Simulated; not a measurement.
All-electron atom: Sg I in [Rn] 5f14 6d4 7s2.

Method: scalar-relativistic Kohn-Sham, PW91, spin-polarised, spherical densities, finite nucleus; open shells are filled with parallel spins first (spin-orbit coupling, left out, can overturn this in heavy ions); Fermi nuclear charge, rms radius 5.97 fm (estimated from 0.836 A^(1/3) + 0.57 fm); computed with a radial shooting solver on a logarithmic mesh with Libxc functionals.

Energy parts (eV):
| part | energy |
|---|---|
| total | -1100898.67 |
| kinetic | 1394651.43 |
| electron-nucleus | -2878136.98 |
| Hartree | 399377.16 |
| exchange-correlation | -16790.29 |

Orbitals (lengths in bohr, moments of r in powers of bohr; <r^-3> diverges for s and p1/2; r(90%) holds 90 % of the orbital's charge):
orbital  occ.  eigenvalue (eV)  <r^-3>   <1/r>       <r^4>  r(90%)
1s down     1        -165710.8       -   163.2   8.797e-08  0.0205
1s up       1        -165710.8       -   163.2   8.797e-08  0.0205
2s up       1        -32846.71       -   38.56  0.00001112  0.0718
2s down     1        -32846.64       -   38.56  0.00001112  0.0718
2p up       3        -25604.64   89240   29.09  0.00001216  0.0734
2p down     3        -25604.57   89240   29.09  0.00001216  0.0734
3s up       1        -8658.466       -   13.93   0.0003926   0.174
3s down     1        -8658.446       -   13.93   0.0003926   0.174
3p up       3        -6708.330   22930   11.35   0.0005379   0.189
3p down     3        -6708.310   22930   11.35   0.0005379   0.189
3d up       5        -5380.036    2179   10.31   0.0004270   0.179
3d down     5        -5379.991    2179   10.31   0.0004270   0.179
4s up       1        -2388.055       -   6.108    0.007439   0.362
4s down     1        -2387.999       -   6.108    0.007439   0.362
4p up       3        -1755.264    6483   5.115     0.01138   0.403
4p down     3        -1755.214    6483   5.115     0.01138   0.403
4d up       5        -1249.098   576.3   4.596     0.01387   0.425
4d down     5        -1249.037   576.3   4.597     0.01387   0.425
4f up       7        -757.6329   134.5   4.250     0.01323   0.421
4f down     7        -757.5764   134.5   4.250     0.01322   0.421
5s up       1        -578.6446       -   2.865      0.1137   0.712
5s down     1        -578.5071       -   2.865      0.1138   0.712
5p up       3        -371.8208    1763   2.390      0.2006   0.821
5p down     3        -371.7047    1762   2.389      0.2005   0.821
5d up       5        -193.0275   134.6   2.023      0.3663   0.957
5d down     5        -192.9131   134.6   2.023      0.3651   0.956
6s up       1         -90.6270       -   1.241       2.449    1.53
6s down     1         -89.8864       -   1.248       2.393    1.52
6p up       3         -40.7737   288.4  0.9438       6.829    1.99
6p down     3         -39.2775   296.8  0.9542       6.592    1.97
5f up       7         -29.6011   19.66   1.517       1.500    1.34
5f down     7         -29.2248   19.85   1.525       1.426    1.33
7s up       1          -7.5126       -  0.4280       151.9    4.31
7s down     1          -5.7177       -  0.4074       199.2    4.62
6d up       4          -4.4341   8.888  0.5586       83.62    3.66
6d down     0          -2.4030   8.486  0.5397       134.8    4.03

The highest occupied level is 6d up at -4.434 eV. For comparison, the ionisation energy in NIST's Atomic Spectra Database is 7.8 eV (semi-empirical). In exact Kohn-Sham theory the highest level is minus the ionisation energy, but local and semilocal functionals leave it too shallow, through self-interaction and a potential that decays too fast; potentials with the right tail come closer. The spin density at the nucleus is 1.37 e/bohr^3 (1s -0.03, 2s -4.42, 3s 1.72, 4s 2.52, 5s 0.93, 6s -91.16, 7s 91.81). Spin moment in Bohr magnetons: 4. Summed over all electrons, <r^2> = 85.32 bohr^2, which gives a Langevin (diamagnetic) susceptibility term of -67.6 x 10^-6 cm^3/mol. The electron density at the nucleus is 2.341e+07 e/bohr^3 (large components only).

The run behind this took 0.28 s (wall time) on one thread (processor not recorded).
